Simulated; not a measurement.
Reactions of `C=N[C](=C)[GeH3]`.

Calculated with an electronic-structure code (gas phase, PBE0-D4/def2-TZVP geometries, no zero-point term in ΔE). CBS: MP2 limit from def2 TZ/QZ plus the TZ coupled-cluster correction, frozen cores. This one scheme is used for every species. Functionals use def2-TZVPP. Elements past krypton have def2 core potentials. For Ge, In outer-core shells are correlated without core-valence functions, which leaves a few kJ/mol of doubt a bond. Scalar relativity is left out up to krypton. Each species was taken in one conformer, which may not be the lowest. Close contacts that the SMILES don't draw, and that count in the energies: Cl···B 2.08 Å in `BC(C)(F)Cl`; Cl···B 2.11 Å in `B[C](F)(Cl)[GeH3]`.

```
                                                                         reaction  HF/CBS(def2) (kJ/mol)  B2PLYP (kJ/mol)  ωB97M-V (kJ/mol)  PBE0-D4 (kJ/mol)
              `C=N[C](=C)[GeH3]` + `CO[SiH2]F` → `F[SiH2][O][GeH3]` + `C=NC(=C)C`                   -141             -125              -125              -119
         `C=N[C](=C)[GeH3]` + `[Cl][InH][Cl]` → `[Cl][In]([Cl])[GeH3]` + `C=CN=C`                    -93              -91               -83               -89
            `C=N[C](=C)[GeH3]` + `BC(C)(F)Cl` → `B[C](F)(Cl)[GeH3]` + `C=NC(=C)C`                     16               17                15                18
                      `C=N[C](=C)[GeH3]` + `CCNC` → `CN[CH2][GeH3]` + `C=NC(=C)C`                     -4               -3                -6                -4
`C=N[C](=C)[GeH3]` + `CN([SiH3])[SiH3]` → `[SiH3][N]([SiH3])[GeH3]` + `C=NC(=C)C`                    -96              -84               -86               -82
             `C=N[C](=C)[GeH3]` + `N[SiH](O)O` → `O[SiH](O)[NH][GeH3]` + `C=CN=C`                    -50              -32               -30               -27
                      `C=N[C](=C)[GeH3]` + `COC=O` → `O=C[O][GeH3]` + `C=NC(=C)C`                   -117             -108              -109              -103
              `C=N[C](=C)[GeH3]` + `F[SiH]1CN1` → `F[SiH]1C[N]1[GeH3]` + `C=CN=C`                    -67              -48               -42               -41
               `C=N[C](=C)[GeH3]` + `CC(C)C#N` → `C[CH]([GeH3])C#N` + `C=NC(=C)C`                    -11              -11               -13               -13
                    `C=N[C](=C)[GeH3]` + `CC(=O)O` → `CC(=O)[O][GeH3]` + `C=CN=C`                    -74              -57               -53               -47
```

Problem. Give the CCSD(T)/CBS values in the same order. (Best estimate.)

Solution. The program gave: -121, -84, 19, -1, -84, -26, -103, -41, -8, -49 kJ/mol.

Largest T1 diagnostic: 0.015, for `COC=O`.

Wall times of runs on species here (4 to 13 atoms): PBE0-D4/def2-TZVPP single point (23 runs), 1.1 to 5 s each on 2 to 4 threads, plus one NVIDIA H100 GPU for one of the runs; B97M-V/def2-TZVPP single point (16 runs), 3.1 to 13 s each on 2 to 4 threads; wB97M-V/def2-TZVPP single point (23 runs), 3.6 to 17 s each on 2 to 4 threads, plus one NVIDIA H100 GPU for one of the runs; PBE0-D4/def2-TZVP relaxation (23 runs), 9 s to 2.6 min each on 2 to 4 threads, plus one NVIDIA H100 GPU for one of the runs; PBE0-D4/def2-TZVP vibrational analysis (16 runs), 38 s to 4 min each on 2 to 4 threads; CCSD(T)/def2-TZVPP single point (23 runs), 2 s to 5.4 min each on 2 to 4 threads, plus one NVIDIA H100 GPU for 2 of the runs. They ran on various AMD EPYC, Arm Neoverse and Intel Xeon processors (where recorded). Some hosts and some GPUs were shared, and the program was a development build.
